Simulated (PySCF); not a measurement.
Au$_{2}$, singlet, at a GFN2-xTB geometry (such geometries of metal compounds can be far from the true shape) (core potentials on Au).

Here is a job for PySCF.
```python
from pyscf import gto, scf, dft

mol = gto.Mole()
mol.atom = '''
    Au   -0.00000000   -0.00000000   -1.24843889
    Au    0.00000000    0.00000000    1.24843889
'''
mol.basis = 'def2-svp'
mol.ecp = {'Au': 'def2-svp'}
mol.verbose = 4
mol.build()

mf = dft.RKS(mol)
mf.xc = 'm062x'
mf.kernel()
```

Problem. What does this run give for the total energy, Mulliken (on the basis functions themselves) charges in atom order, HOMO-LUMO gap, HOMO energy, dipole moment?

Solution. 
The total energy is -271.2497 Eh and the Mulliken (on the basis functions themselves) charges in atom order is Au1 0.00, Au2 0.00. The HOMO-LUMO gap is 5.15 eV and the HOMO energy is -7.64 eV. The dipole moment is 0.00 D.
